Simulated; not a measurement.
`[SiH3]C1=C[SiH2]O1` + NH₃ → `NC1=C[SiH2]O1` + SiH₄ at 600 K and 1 bar (substitution at a C–Si bond).

Computed with an electronic-structure code on PBE0-D4/def2-TZVP structures; ΔE is electronic, products minus reactants. CCSD(T)/CBS is the MP2 limit (def2-TZVPP, def2-QZVPP) plus CCSD(T) − MP2 in def2-TZVPP, frozen cores. This one scheme is used for every species. Each species was taken in one conformer, which may not be the lowest.

```tsv
species	CCSD(T)/CBS energy (Eh)	H − E (kJ/mol)	S (J/(mol·K))
`[SiH3]C1=C[SiH2]O1`	-733.01935	241.6	435.8
NH₃	-56.50880	112.4	219.5
`NC1=C[SiH2]O1`	-498.06099	239.3	392.5
SiH₄	-291.46306	108.7	242.3
```

H − E and S are ideal-gas, rigid-rotor, harmonic terms from PBE0-D4/def2-TZVP, for one conformer and one mirror image of each species. 1 Eh = 2625.50 kJ/mol, R = 8.31446 J/(mol·K).

By hand: ΔE, ΔH, ΔS and ΔG.

ΔE = (-498.06099) + (-291.46306) − (-733.01935) − (-56.50880) = 0.00410 Eh = 10.8 kJ/mol. Δ(H − E) = 239.3 + 108.7 − 241.6 − 112.4 = -6.0, so ΔH = 4.8 kJ/mol. ΔS = 392.5 + 242.3 − 435.8 − 219.5 = -20.5 J/(mol·K). ΔG = 4.8 − 600 × (-20.5)/1000 = 17.1 kJ/mol.

By hand: the equilibrium constant, and the temperature at which ΔG would vanish if ΔH and ΔS stayed fixed.

log₁₀ K = −ΔG/(RT ln 10) = -1.5. ΔH and −TΔS have one sign here, so there is no such temperature. One of them is within its doubt of zero, so this could turn.

TΔS isn't small against ΔH here. A doubt of 5 kJ/mol in ΔE shifts log₁₀ K by 0.4 here. Other conformers and mirror images would add mixing entropy, several J/(mol·K) or more a flexible species. These are equilibria of isolated gas molecules and say nothing of rates. Largest T1 diagnostic: 0.014 (customary marks: 0.02 for closed shells, 0.045 for open ones).

Wall-clock times of runs on species here (4 to 11 atoms): PBE0-D4/def2-TZVPP single point (4 runs), 0.45 to 3.4 s each on 2 to 4 threads; PBE0-D4/def2-TZVP relaxation (4 runs), 2 to 27 s each on 2 to 4 threads; MP2/def2-QZVPP single point (2 runs), 22 to 24 s each on 4 threads; PBE0-D4/def2-TZVP vibrational analysis (4 runs), 7.5 s to 2.8 min each on 2 to 4 threads. They ran on various AMD EPYC and Arm Neoverse processors (where recorded). Some hosts were shared with other jobs. The program was a development build.
